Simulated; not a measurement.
Reactions of BClGeH$_{4}$, SMILES `[BH2][GeH2][Cl]`.

Computed with an electronic-structure code on PBE0-D4/def2-TZVP structures; ΔE is electronic, products minus reactants. CBS: MP2 limit from def2 TZ/QZ plus the TZ coupled-cluster correction, frozen cores. This one scheme is used for every species. Functionals use def2-TZVPP. Elements past krypton have def2 core potentials. For Br, Ge, Mo outer-core shells are correlated without core-valence functions, which leaves a few kJ/mol of doubt a bond. Scalar relativity is left out up to krypton. One conformer a species, not always the lowest.

| reaction | CCSD(T)/CBS(def2) (kJ/mol) |
| --- | --- |
| `[BH2][GeH2][Cl]` + CH₄ → `[CH3][GeH2][Cl]` + BH₃ | 6 |
| `[BH2][GeH2][Cl]` + `OB(S)Cl` → `BSB(O)Cl` + `[Cl][GeH3]` | ? |
| `[BH2][GeH2][Cl]` + `C[O][Mo]([OH])([F])([F])([F])[F]` → `[BH2][GeH2][F]` + `C[O][Mo]([OH])([F])([F])([F])[Cl]` | 29 |
| `[BH2][GeH2][Cl]` + `BN(C)[SiH2]Cl` → `C[N]([SiH2]Cl)[GeH2][Cl]` + `BB` | 112 |
| `[BH2][GeH2][Cl]` + `CO[Si](O)(F)F` → `B[Si](O)(F)F` + `C[O][GeH2][Cl]` | 108 |
| `[BH2][GeH2][Cl]` + `CO[SiH2][S][GeH3]` → `[BH2][GeH2][O]C` + `Cl[SiH2][S][GeH3]` | 51 |
| `[BH2][GeH2][Cl]` + H₂ → `[Cl][GeH3]` + BH₃ | ? |
| `[BH2][GeH2][Cl]` + `BNC` → `BN(B)C` + `[Cl][GeH3]` | ? |
| `[BH2][GeH2][Cl]` + `C#C` → `C#[C][GeH2][Cl]` + BH₃ | -19 |
| `[BH2][GeH2][Cl]` + `B[SiH2]Br` → `[Cl][GeH2][SiH2]Br` + `BB` | -38 |

Q: Fill in the missing values. (Estimate.)

A: the program gave: `[BH2][GeH2][Cl]` + `OB(S)Cl` → `BSB(O)Cl` + `[Cl][GeH3]`: -82.6 kJ/mol; `[BH2][GeH2][Cl]` + H₂ → `[Cl][GeH3]` + BH₃: -20.3 kJ/mol; `[BH2][GeH2][Cl]` + `BNC` → `BN(B)C` + `[Cl][GeH3]`: -105.0 kJ/mol.

Largest T1 diagnostic: 0.025, for `C[O][Mo]([OH])([F])([F])([F])[Cl]`.

Wall times of runs on species here (2 to 13 atoms): PBE0-D4/def2-TZVPP single point (26 runs), 0.05 to 9 s each on 2 to 4 threads, plus one NVIDIA H100 GPU for 4 of the runs; PBE0-D4/def2-TZVP vibrational analysis (23 runs), 0.15 s to 3.5 min each on 2 to 4 threads, plus one NVIDIA H100 GPU for 2 of the runs. They ran on various AMD EPYC, Arm Neoverse and Intel Xeon processors (where recorded). Some hosts and some GPUs were shared, and the program was a development build.
